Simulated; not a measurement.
Reactions of C3H6Cl2, SMILES `ClCCCCl`.

Isolated molecules relaxed with PBE0-D4/def2-TZVP; ΔE leaves out vibrations. CBS: MP2 limit from def2 TZ/QZ plus the TZ coupled-cluster correction, frozen cores. This one scheme is used for every species, atoms too. Functionals use def2-TZVPP. B3LYP here is the variant with VWN-RPA as its local correlation; programs differ in this. No spin–orbit coupling; open shells (•) take unrestricted orbitals. Spin–orbit coupling would lower the free atoms: a little for C, Cl. One conformer a species, not always the lowest.

```tsv
reaction	CCSD/CBS(def2) (kJ/mol)	B3LYP-D4 (kJ/mol)	HF/CBS(def2) (kJ/mol)	CCSD(T)/CBS(def2) (kJ/mol)
`ClCCCCl` + `BCl` → `ClBCCl` + `CCCl`	-37	-42	-34	-38
`ClCCCCl` + H–F → `FCCl` + `CCCl`	53	37	26	55
`ClCCCCl` + `OCF` → `FCOCCCl` + `CCl`	44	37	31	44
`ClCCCCl` → `ClCCCl` + `[CH2]` (triplet)	427	429	290	439
`ClCCCCl` + `CBN` → `CB(N)CCl` + `CCCl`	-35	-38	-34	-35
`ClCCCCl` → `CC(C)(Cl)Cl`	-9	-9	6	-12
`ClCCCCl` → `CC(Cl)CCl`	-10	-10	-4	-11
`ClCCCCl` + `[OH][AlH2]` → `[AlH2][O]CCCl` + `CCl`	55	47	38	57
`ClCCCCl` → 3 C• + 2 Cl• + 6 H•	3979	4024	2999	4038
`ClCCCCl` + H–F → `FCCCCl` + HCl	20	11	1	23
```

Largest T1 diagnostic: 0.012, for `[OH][AlH2]`.

Wall-clock times of runs on species here (2 to 12 atoms): PBE0-D4/def2-TZVPP single point (19 runs), 0.15 to 4.4 s each; PBE0-D4/def2-TZVP vibrational analysis (16 runs), 1.2 s to 3.1 min each. They ran on 2 to 4 threads of various AMD EPYC, Arm Neoverse and Intel Xeon processors (where recorded). Some hosts were shared, and the program was a development build.
